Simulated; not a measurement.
Results of a calculation; reference values are marked as such.
Ds I, 110 electrons, occupied as [Rn] 5f14 6d9 7s1 (a chosen configuration; the ground configuration is not known).

Level of theory: Dirac Kohn-Sham, LDA (Slater exchange, Perdew-Wang correlation), spin-unpolarised, spherical densities, finite nucleus; open shells are shared between the two j in proportion to 2j + 1; Fermi nuclear charge, rms radius 6.05 fm (estimated from 0.836 A^(1/3) + 0.57 fm) (a radial shooting solver on a logarithmic mesh with Libxc functionals).

Energy parts (eV):
part                       energy
total                 -1225608.63
kinetic                1713355.78
electron-nucleus      -3361643.71
Hartree                 440524.41
exchange-correlation    -17845.12

Orbitals (lengths in bohr, moments of r in powers of bohr; <r^-3> diverges for s and p1/2; r(90%) holds 90 % of the orbital's charge):
| orbital | occ. | eigenvalue (eV) | r(90%) | <1/r> | <r> | <r^-3> |
|---|---|---|---|---|---|---|
| 1s1/2 | 2 | -182062.5 | 0.0193 | 177.4 | 0.01018 | - |
| 2s1/2 | 2 | -36654.68 | 0.0674 | 47.21 | 0.04174 | - |
| 2p1/2 | 2 | -35707.55 | 0.0569 | 47.78 | 0.03254 | - |
| 2p3/2 | 4 | -25933.88 | 0.0743 | 28.13 | 0.04557 | 69050 |
| 3s1/2 | 2 | -9761.387 | 0.164 | 16.62 | 0.1103 | - |
| 3p1/2 | 2 | -9294.453 | 0.156 | 16.67 | 0.1021 | - |
| 3p3/2 | 4 | -6942.184 | 0.188 | 11.43 | 0.1253 | 18590 |
| 3d3/2 | 4 | -6201.245 | 0.167 | 11.34 | 0.1069 | 3367 |
| 3d5/2 | 6 | -5789.496 | 0.175 | 10.53 | 0.1133 | 2276 |
| 4s1/2 | 2 | -2750.283 | 0.340 | 7.084 | 0.2370 | - |
| 4p1/2 | 2 | -2522.349 | 0.338 | 7.012 | 0.2324 | - |
| 4p3/2 | 4 | -1857.219 | 0.397 | 5.226 | 0.2752 | 5397 |
| 4d3/2 | 4 | -1499.342 | 0.394 | 5.060 | 0.2668 | 953.4 |
| 4d5/2 | 6 | -1389.752 | 0.410 | 4.771 | 0.2783 | 621.5 |
| 4f5/2 | 6 | -919.0686 | 0.393 | 4.556 | 0.2577 | 168.1 |
| 4f7/2 | 8 | -887.0730 | 0.400 | 4.448 | 0.2631 | 152.8 |
| 5s1/2 | 2 | -694.3392 | 0.663 | 3.271 | 0.4704 | - |
| 5p1/2 | 2 | -593.3201 | 0.679 | 3.169 | 0.4787 | - |
| 5p3/2 | 4 | -405.0598 | 0.799 | 2.473 | 0.5641 | 1518 |
| 5d3/2 | 4 | -257.2879 | 0.865 | 2.267 | 0.5996 | 240.1 |
| 5d5/2 | 6 | -230.3674 | 0.903 | 2.147 | 0.6259 | 152.9 |
| 6s1/2 | 2 | -117.4749 | 1.38 | 1.428 | 0.9780 | - |
| 6p1/2 | 2 | -82.3077 | 1.50 | 1.314 | 1.051 | - |
| 5f5/2 | 6 | -58.0633 | 1.13 | 1.751 | 0.7451 | 29.29 |
| 5f7/2 | 8 | -52.6932 | 1.16 | 1.704 | 0.7639 | 26.05 |
| 6p3/2 | 4 | -45.5970 | 1.86 | 1.010 | 1.298 | 273.4 |
| 7s1/2 | 1 | -8.2898 | 3.91 | 0.4824 | 2.651 | - |
| 6d3/2 | 3.6 | -7.5583 | 2.83 | 0.7131 | 1.836 | 23.25 |
| 6d5/2 | 5.4 | -5.1273 | 3.18 | 0.6462 | 2.029 | 13.01 |
| 7p1/2 | 0 | -2.5366 | 5.51 | 0.3568 | 3.574 | - |
| 7p3/2 | 0 | -0.7317 | 8.32 | 0.2417 | 5.254 | 10.40 |

The highest occupied level is 6d5/2 at -5.127 eV. The electron density at the nucleus is 2.903e+07 e/bohr^3. The density falls to 0.001 e/bohr^3 at r = 4.45 bohr. Summed over all electrons, <r^2> = 80.02 bohr^2, which gives a Langevin (diamagnetic) susceptibility term of -63.4 x 10^-6 cm^3/mol.

Run on one thread of a shared host, so times are rough (Arm Neoverse N1): 0.31 s of CPU time, 0.31 s wall, 15 iterations on 2440 mesh points.
